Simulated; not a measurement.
# Nudged elastic band run: ClF2GeH3

input.yaml

```yaml
crystal:
  periodic: [false, false, false]
  atoms:
    - { symbol: Ge, position_ang: [0.325555, -0.18638, 0.005319] }
    - { symbol: H, position_ang: [0.878427, -0.478158, 1.410553] }
    - { symbol: F, position_ang: [1.656512, 0.329248, -1.009376] }
    - { symbol: F, position_ang: [-0.69695, 1.258003, 0.130042] }
    - { symbol: H, position_ang: [-0.479137, -1.242682, -0.769283] }
    - { symbol: Cl, position_ang: [-2.732021, -0.298016, 1.94901] }
    - { symbol: H, position_ang: [-2.261186, 0.734785, 1.285735] }
basis:
  gaussian: { orbitals: def2-mTZVP }
hamiltonian:
  xc: pbe
  dispersion: d4
neb:
  order_check: false
  images: 9
  f_tol: 0.03
  max_iterations: 60
  final_atoms:
    - { symbol: Ge, position_ang: [-0.67930849, 0.40258119, -0.44849864] }
    - { symbol: H, position_ang: [0.50069003, -1.1633148, 2.42209606] }
    - { symbol: F, position_ang: [0.84779111, 0.99446356, 0.14686547] }
    - { symbol: F, position_ang: [-0.90265145, 1.16965842, -1.99707308] }
    - { symbol: H, position_ang: [-0.6399169, -1.12225217, -0.60935397] }
    - { symbol: Cl, position_ang: [-2.22156111, 1.10375989, 0.85974016] }
    - { symbol: H, position_ang: [-0.2138432, -1.2680961, 2.628224] }
  initial_path:
    images:
      - { positions_ang: [[0.325555, -0.18638, 0.005319], [0.878427, -0.478158, 1.410553], [1.656512, 0.329248, -1.009376], [-0.69695, 1.258003, 0.130042], [-0.479137, -1.242682, -0.769283], [-2.732021, -0.298016, 1.94901], [-2.261186, 0.734785, 1.285735]] }
      - { positions_ang: [[0.25031882, -0.13723743, -0.00540405], [0.73506658, -0.40978428, 1.49437237], [1.61737722, 0.29689272, -0.96226699], [-0.74298993, 1.29732136, 0.0300623], [-0.54488474, -1.22779382, -0.7379956], [-2.65320675, -0.25665673, 1.75890245], [-1.97048121, 0.55405817, 1.42432952]] }
      - { positions_ang: [[0.17508265, -0.08809486, -0.0161271], [0.59170615, -0.34141057, 1.57819174], [1.57824245, 0.26453745, -0.91515798], [-0.78902986, 1.33663973, -0.06991741], [-0.61063247, -1.21290564, -0.7067082], [-2.57439251, -0.21529746, 1.5687949], [-1.67977641, 0.37333135, 1.56292405]] }
      - { positions_ang: [[0.09984647, -0.03895229, -0.02685015], [0.44834573, -0.27303685, 1.6620111], [1.53910767, 0.23218217, -0.86804897], [-0.83506979, 1.37595809, -0.16989711], [-0.67638021, -1.19801746, -0.67542079], [-2.49557826, -0.17393818, 1.37868735], [-1.38907162, 0.19260452, 1.70151857]] }
      - { positions_ang: [[0.02461029, 0.01019029, -0.0375732], [0.3049853, -0.20466314, 1.74583047], [1.4999729, 0.19982689, -0.82093995], [-0.88110972, 1.41527646, -0.26987681], [-0.74212795, -1.18312928, -0.64413339], [-2.41676401, -0.13257891, 1.18857979], [-1.09836682, 0.01187769, 1.8401131]] }
      - { positions_ang: [[-0.05062588, 0.05933286, -0.04829626], [0.16162488, -0.13628942, 1.82964984], [1.46083812, 0.16747161, -0.77383094], [-0.92714965, 1.45459482, -0.36985651], [-0.80787568, -1.1682411, -0.61284599], [-2.33794976, -0.09121964, 0.99847224], [-0.80766203, -0.16884914, 1.97870762]] }
      - { positions_ang: [[-0.1763624, 0.12798252, -0.12833673], [0.22943791, -0.3416945, 1.94813908], [1.33822872, 0.33287, -0.58969166], [-0.92225001, 1.39760754, -0.69529983], [-0.77428393, -1.15904331, -0.61214759], [-2.31467203, 0.14777627, 0.97072582], [-0.68889826, -0.38869853, 2.1086109]] }
      - { positions_ang: [[-0.30209893, 0.19663219, -0.20837721], [0.29725094, -0.54709957, 2.06662833], [1.21561932, 0.49826839, -0.40555238], [-0.91735037, 1.34062026, -1.02074314], [-0.74069217, -1.14984552, -0.61144918], [-2.2913943, 0.38677217, 0.94297941], [-0.5701345, -0.60854792, 2.23851417]] }
      - { positions_ang: [[-0.42783545, 0.26528186, -0.28841769], [0.36506397, -0.75250465, 2.18511757], [1.09300992, 0.66366678, -0.22141309], [-0.91245073, 1.28363298, -1.34618645], [-0.70710041, -1.14064774, -0.61075078], [-2.26811657, 0.62576808, 0.91523299], [-0.45137073, -0.82839732, 2.36841745]] }
      - { positions_ang: [[-0.55357197, 0.33393153, -0.36845817], [0.432877, -0.95790972, 2.30360682], [0.97040052, 0.82906517, -0.03727381], [-0.90755109, 1.2266457, -1.67162976], [-0.67350865, -1.13144995, -0.61005237], [-2.24483884, 0.86476399, 0.88748657], [-0.33260697, -1.04824671, 2.49832072]] }
      - { positions_ang: [[-0.67930849, 0.40258119, -0.44849864], [0.50069003, -1.1633148, 2.42209606], [0.84779111, 0.99446356, 0.14686547], [-0.90265145, 1.16965842, -1.99707308], [-0.6399169, -1.12225217, -0.60935397], [-2.22156111, 1.10375989, 0.85974016], [-0.2138432, -1.2680961, 2.628224]] }
```

Launched with:

```bash
$ dft run input.yaml --threads 2 --pin off --max-ram 3072MiB --backend cpu --events-out ev --progress --plain --runs-dir out
```

Output, in part (warnings, iteration lines, the closing report on the highest movable image, with atoms numbered from 0):

```
NEB end point (image 0): max|allowed force component| = 2.025e-2 eV/Å (the criterion of neb.relax_end_points is 1.000e-2)
NEB end point (image 10): max|allowed force component| = 4.943e-3 eV/Å (the criterion of neb.relax_end_points is 1.000e-2)
NEB iter   1: max|band force component| = 1.146e1 eV/Å  barrier→ = 3.3288 eV  barrier← = 3.8345 eV  Δτ_max = 0.2000 Å  (296 SCF iters)
NEB iter   2: max|band force component| = 4.058e0 eV/Å  barrier→ = 1.9385 eV  barrier← = 2.4442 eV  Δτ_max = 0.2000 Å  (290 SCF iters)
NEB iter   3: max|band force component| = 1.994e0 eV/Å  barrier→ = 1.5832 eV  barrier← = 2.0889 eV  Δτ_max = 0.2000 Å  (287 SCF iters)
NEB iter   4: max|band force component| = 1.034e1 eV/Å  barrier→ = 1.9941 eV  barrier← = 2.4998 eV  Δτ_max = 0.0999 Å  (278 SCF iters)
NEB iter   5: max|band force component| = 5.146e0 eV/Å  barrier→ = 1.5140 eV  barrier← = 2.0197 eV  Δτ_max = 0.2000 Å  (258 SCF iters)
NEB iter   6: max|band force component| = 1.306e0 eV/Å  barrier→ = 1.2967 eV  barrier← = 1.8025 eV  Δτ_max = 0.1991 Å  (262 SCF iters)
NEB iter   7: max|band force component| = 1.009e0 eV/Å  barrier→ = 1.1883 eV  barrier← = 1.6940 eV  Δτ_max = 0.1946 Å  (255 SCF iters)
NEB iter   8: max|band force component| = 9.440e-1 eV/Å  barrier→ = 1.2327 eV  barrier← = 1.7384 eV  Δτ_max = 0.0985 Å  (258 SCF iters)
NEB iter   9: max|band force component| = 1.089e0 eV/Å  barrier→ = 1.1455 eV  barrier← = 1.6512 eV  CI = image 5  Δτ_max = 0.1959 Å  (244 SCF iters)
NEB iter  10: max|band force component| = 6.512e-1 eV/Å  barrier→ = 1.3890 eV  barrier← = 1.8947 eV  CI = image 5  Δτ_max = 0.2000 Å  (243 SCF iters)
NEB iter  11: max|band force component| = 6.570e-1 eV/Å  barrier→ = 1.5882 eV  barrier← = 2.0939 eV  CI = image 5  Δτ_max = 0.2000 Å  (263 SCF iters)
NEB iter  12: max|band force component| = 1.148e0 eV/Å  barrier→ = 1.6537 eV  barrier← = 2.1594 eV  CI = image 5  Δτ_max = 0.1006 Å  (262 SCF iters)
NEB iter  13: max|band force component| = 1.253e0 eV/Å  barrier→ = 1.5840 eV  barrier← = 2.0897 eV  CI = image 5  Δτ_max = 0.0514 Å  (254 SCF iters)
NEB iter  14: max|band force component| = 4.408e-1 eV/Å  barrier→ = 1.5992 eV  barrier← = 2.1049 eV  CI = image 5  Δτ_max = 0.1030 Å  (245 SCF iters)
NEB iter  15: max|band force component| = 1.904e-1 eV/Å  barrier→ = 1.5728 eV  barrier← = 2.0785 eV  CI = image 5  Δτ_max = 0.0830 Å  (253 SCF iters)
NEB iter  16: max|band force component| = 2.575e-1 eV/Å  barrier→ = 1.5582 eV  barrier← = 2.0639 eV  CI = image 5  Δτ_max = 0.0416 Å  (247 SCF iters)
NEB iter  17: max|band force component| = 1.035e-1 eV/Å  barrier→ = 1.5535 eV  barrier← = 2.0592 eV  CI = image 5  Δτ_max = 0.0828 Å  (247 SCF iters)
NEB iter  18: max|band force component| = 5.936e-2 eV/Å  barrier→ = 1.5481 eV  barrier← = 2.0539 eV  CI = image 5  Δτ_max = 0.0828 Å  (241 SCF iters)
NEB iter  19: max|band force component| = 6.741e-2 eV/Å  barrier→ = 1.5439 eV  barrier← = 2.0496 eV  CI = image 5  Δτ_max = 0.0828 Å  (240 SCF iters)
NEB iter  20: max|band force component| = 9.054e-2 eV/Å  barrier→ = 1.5422 eV  barrier← = 2.0479 eV  CI = image 5  Δτ_max = 0.0416 Å  (242 SCF iters)
NEB iter  21: max|band force component| = 9.950e-2 eV/Å  barrier→ = 1.5409 eV  barrier← = 2.0466 eV  CI = image 5  Δτ_max = 0.0208 Å  (241 SCF iters)
NEB iter  22: max|band force component| = 9.326e-2 eV/Å  barrier→ = 1.5405 eV  barrier← = 2.0462 eV  CI = image 5  Δτ_max = 0.0208 Å  (241 SCF iters)
NEB iter  23: max|band force component| = 9.542e-2 eV/Å  barrier→ = 1.5405 eV  barrier← = 2.0462 eV  CI = image 5  Δτ_max = 0.0415 Å  (242 SCF iters)
NEB iter  24: max|band force component| = 8.053e-2 eV/Å  barrier→ = 1.5404 eV  barrier← = 2.0461 eV  CI = image 5  Δτ_max = 0.0831 Å  (225 SCF iters)
NEB iter  25: max|band force component| = 5.077e-2 eV/Å  barrier→ = 1.5404 eV  barrier← = 2.0461 eV  CI = image 5  Δτ_max = 0.0586 Å  (221 SCF iters)
NEB iter  26: max|band force component| = 4.365e-2 eV/Å  barrier→ = 1.5404 eV  barrier← = 2.0461 eV  CI = image 5  Δτ_max = 0.0989 Å  (212 SCF iters)
NEB iter  27: max|band force component| = 4.074e-2 eV/Å  barrier→ = 1.5404 eV  barrier← = 2.0461 eV  CI = image 5  Δτ_max = 0.0551 Å  (214 SCF iters)
NEB iter  28: max|band force component| = 2.604e-2 eV/Å  barrier→ = 1.5404 eV  barrier← = 2.0461 eV  CI = image 5  Δτ_max = 0.0000 Å  (450 SCF iters)
Total energy: -74507.51074621 eV, -2738.1005169185 hartree
Atom 0 at    -0.319201     0.016741    -0.069989 Å, force     0.000967     0.000786    -0.000504 eV/Å
Atom 1 at     0.198361    -0.118968     1.638010 Å, force    -0.000039    -0.000035     0.000344 eV/Å
Atom 2 at     1.419013     0.183561    -0.346756 Å, force    -0.000575    -0.000343     0.000107 eV/Å
Atom 3 at    -0.822354     1.586139    -0.618462 Å, force    -0.000180     0.000013     0.000219 eV/Å
Atom 4 at    -0.687776    -1.269124    -0.817007 Å, force    -0.000031    -0.000508    -0.000239 eV/Å
Atom 5 at    -2.367738    -0.134221     1.384613 Å, force    -0.000165    -0.000096     0.000180 eV/Å
Atom 6 at    -0.729104    -0.147329     1.831592 Å, force     0.000023     0.000181    -0.000109 eV/Å
Dipole moment:     0.103651    -0.416026     0.056495 e Å
```

It converged. Neighbouring images differ by up to 1.3 eV, so the band resolves the path poorly. A vibrational analysis at the climbing image gives one clearly imaginary mode, 912i cm⁻¹: a first-order saddle point. The orbitals stay closed-shell, which can raise the energy where a bond breaks towards radicals; this wasn't checked here.

Final band (atoms are numbered from 1 in the order of the input):

```tsv
image	path coordinate (Å)	energy (eV)	Ge1–H2 (Å)	Cl6–H7 (Å)	Ge1–Cl6 (Å)
0	0.00	0.00	1.54	1.31	3.62
1	0.76	0.05	1.54	1.31	3.49
2	1.51	0.11	1.54	1.31	3.48
3	2.27	0.19	1.54	1.31	3.41
4	3.02	0.51	1.57	1.33	3.01
5	3.78	1.54	1.79	1.70	2.52
6	4.76	0.29	2.49	2.27	2.21
7	5.75	-0.37	3.22	2.70	2.15
8	6.74	-0.49	3.79	3.42	2.14
9	7.73	-0.50	3.60	3.83	2.14
10	8.72	-0.51	3.48	3.58	2.14
```

The run took 3.6 min on 2 threads of Intel(R) Xeon(R) 6975P-C (Granite Rapids) (shared host), peak memory 0.16 GiB.
